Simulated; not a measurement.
U3+, 89 electrons, occupied as [Rn] 5f(up 2.625, down 0.375) (fractional occupations, a model configuration).

Method: scalar-relativistic Kohn-Sham, PBE, spin-polarised, spherical densities, point nucleus; computed with a radial shooting solver on a logarithmic mesh with Libxc functionals.

Energy parts (eV):
part                       energy
total                  -761312.89
kinetic                 896618.94
electron-nucleus      -1926377.58
Hartree                 281270.06
exchange-correlation    -12824.32

Orbitals (lengths in bohr, moments of r in powers of bohr; r(max) is where P^2 peaks; r(90%) holds 90 % of the orbital's charge):
\begin{tabular}{lrrrrrr}
orbital & occ. & eigenvalue (eV) & r(90%) & <r> & r(max) & <r^2> \\ \hline
1s up & 1 & -116133.6 & 0.0253 & 0.01363 & 0.008112 & 0.0002612 \\
1s down & 1 & -116133.6 & 0.0253 & 0.01363 & 0.008112 & 0.0002612 \\
2s up & 1 & -21732.25 & 0.0895 & 0.05726 & 0.04826 & 0.003904 \\
2s down & 1 & -21732.25 & 0.0895 & 0.05726 & 0.04826 & 0.003904 \\
2p up & 3 & -18045.26 & 0.0874 & 0.05340 & 0.04127 & 0.003497 \\
2p down & 3 & -18045.25 & 0.0874 & 0.05340 & 0.04127 & 0.003497 \\
3s up & 1 & -5503.959 & 0.217 & 0.1478 & 0.1366 & 0.02501 \\
3s down & 1 & -5503.760 & 0.217 & 0.1478 & 0.1366 & 0.02501 \\
3p up & 3 & -4481.046 & 0.228 & 0.1521 & 0.1395 & 0.02686 \\
3p down & 3 & -4480.839 & 0.228 & 0.1521 & 0.1395 & 0.02685 \\
3d up & 5 & -3597.007 & 0.214 & 0.1384 & 0.1140 & 0.02237 \\
3d down & 5 & -3596.847 & 0.214 & 0.1383 & 0.1140 & 0.02236 \\
4s up & 1 & -1419.521 & 0.458 & 0.3201 & 0.3043 & 0.1155 \\
4s down & 1 & -1419.390 & 0.458 & 0.3201 & 0.3043 & 0.1156 \\
4p up & 3 & -1085.566 & 0.498 & 0.3449 & 0.3254 & 0.1350 \\
4p down & 3 & -1085.458 & 0.498 & 0.3449 & 0.3254 & 0.1350 \\
4d up & 5 & -750.5348 & 0.529 & 0.3580 & 0.3285 & 0.1474 \\
4d down & 5 & -750.4179 & 0.529 & 0.3580 & 0.3285 & 0.1474 \\
4f up & 7 & -395.4476 & 0.550 & 0.3546 & 0.2855 & 0.1473 \\
4f down & 7 & -395.2577 & 0.549 & 0.3546 & 0.2855 & 0.1472 \\
5s up & 1 & -333.1654 & 0.941 & 0.6672 & 0.6331 & 0.4974 \\
5s down & 1 & -332.4986 & 0.940 & 0.6665 & 0.6327 & 0.4963 \\
5p up & 3 & -230.2128 & 1.07 & 0.7519 & 0.7040 & 0.6341 \\
5p down & 3 & -229.3022 & 1.07 & 0.7508 & 0.7034 & 0.6324 \\
5d up & 5 & -122.1198 & 1.29 & 0.8841 & 0.7970 & 0.8874 \\
5d down & 5 & -120.9395 & 1.29 & 0.8825 & 0.7957 & 0.8845 \\
5f up & 2.625 & -26.2808 & 2.24 & 1.405 & 1.059 & 2.387 \\
5f down & 0.375 & -25.0113 & 2.29 & 1.421 & 1.058 & 2.456 \\
6s up & 1 & -71.0628 & 2.07 & 1.463 & 1.348 & 2.386 \\
6s down & 1 & -69.7512 & 2.08 & 1.468 & 1.349 & 2.402 \\
6p up & 3 & -45.9768 & 2.54 & 1.778 & 1.604 & 3.536 \\
6p down & 3 & -44.9335 & 2.56 & 1.789 & 1.609 & 3.583 \\
\end{tabular}

The highest occupied level is 5f down at -25.011 eV. Summed over all electrons, <r^2> = 52.03 bohr^2, which gives a Langevin (diamagnetic) susceptibility term of -41.2 x 10^-6 cm^3/mol.

Run time: the run behind this took 0.48 s of wall time on one thread (processor not recorded).
